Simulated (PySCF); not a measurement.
# Deuteron quadrupole couplings in N-methylisoamylamine

Species: N-methylisoamylamine, C6H15N.
Z-matrix (Å and degrees, GFN2-xTB geometry), rows numbered from 1:
```
C 
N   1  1.4483
C   2  1.4497  1  114.96
C   3  1.5367  2  115.45  1   -67.11
C   4  1.5316  3  113.34  2  -170.96
C   5  1.5269  4  111.71  3   -66.77
C   5  1.5281  4  109.99  3   171.05
H   1  1.0992  2  114.45  3    64.94
H   1  1.0902  2  108.54  3   -56.26
H   1  1.0895  2  108.52  3  -173.97
H   2  1.0160  1  109.71  3  -124.11
H   3  1.0925  2  107.05  1    56.00
H   3  1.0948  2  106.88  1   171.61
H   4  1.0948  3  108.04  2   -50.40
H   4  1.0923  3  109.84  2    66.87
H   5  1.0963  4  108.29  3    52.68
H   6  1.0865  5  111.17  4    62.28
H   6  1.0883  5  110.35  4   -58.29
H   6  1.0878  5  110.21  4  -177.89
H   7  1.0875  5  110.58  4  -177.57
H   7  1.0881  5  110.37  4    62.65
H   7  1.0878  5  110.87  4   -57.43
```

Level: PBE0/pcSseg-1 (PySCF, non-relativistic); Q(2H) = 0.00286 b; rigid geometry, the same for H and D, with no vibrational averaging.

**Question.** Rank these positions by the coupling χzz of a deuteron there, largest first.
A. H8 (methyl hydrogen)
B. H11 (N–H hydrogen)
C. H17 (methyl hydrogen)
D. H14 (methylene hydrogen)
E. H9 (methyl hydrogen)

**Answer.** B (264 kHz), C (214 kHz), E (206 kHz), D (202 kHz), A (195 kHz).

**Question.** What are Vzz, η and χzz (234.96 MHz × Q × Vzz) at all hydrogens?

**Answer.** 
| atom | bonded to | bond length (Å) | Vzz (au) | η | χzz (kHz) |
| --- | --- | --- | --- | --- | --- |
| H8 | C1 | 1.099 | 0.2903 | 0.05 | 195 |
| H9 | C1 | 1.090 | 0.3069 | 0.05 | 206 |
| H10 | C1 | 1.090 | 0.3091 | 0.04 | 208 |
| H11 | N2 | 1.016 | 0.3928 | 0.19 | 264 |
| H12 | C3 | 1.093 | 0.3000 | 0.05 | 202 |
| H13 | C3 | 1.095 | 0.2965 | 0.03 | 199 |
| H14 | C4 | 1.095 | 0.3003 | 0.03 | 202 |
| H15 | C4 | 1.092 | 0.3045 | 0.02 | 205 |
| H16 | C5 | 1.096 | 0.2949 | 0.01 | 198 |
| H17 | C6 | 1.087 | 0.3179 | 0.02 | 214 |
| H18 | C6 | 1.088 | 0.3146 | 0.02 | 211 |
| H19 | C6 | 1.088 | 0.3157 | 0.02 | 212 |
| H20 | C7 | 1.088 | 0.3164 | 0.02 | 213 |
| H21 | C7 | 1.088 | 0.3147 | 0.02 | 211 |
| H22 | C7 | 1.088 | 0.3160 | 0.02 | 212 |

**Question.** Average by the element that carries the hydrogen.

**Answer.** on C: 206 kHz over 14 positions, mean bond length 1.091 Å; on N: 264 kHz over 1 position, mean bond length 1.016 Å.

**Question.** How does χzz go with the bond length over the 14 C–H bonds?

**Answer.** A straight-line fit has a slope of -15.6 kHz for each 0.01 Å, with a correlation coefficient of -0.98, over lengths from 1.087 to 1.099 Å. The longer bonds have the smaller couplings here.

**Question.** Give the 2H NMR doublet splittings at H19 for a magnetic field along the z, y and x axes of the gradient: 3χ/2, 3χ(1 + η)/4, 3χ(1 − η)/4.

**Answer.** With |χ| = 212.2 kHz and η = 0.017: 318, 162 and 156 kHz, to first order and without motion.

Isolated species at its GFN2-xTB geometry (one conformer only). GFN2-xTB bond lengths can be off by several hundredths of an ångström, more for odd bonds, and the gradients follow them. The basis is small and wasn't made for field gradients, so the couplings can be 20 % off.

These values come from a run that also computed NMR shieldings. The run took 62 s (grids of density and orbitals included) on Arm Neoverse N1, one thread, shared host with 64 logical CPUs at a one-minute load of 50, and the process peaked at 0.87 GiB of memory.
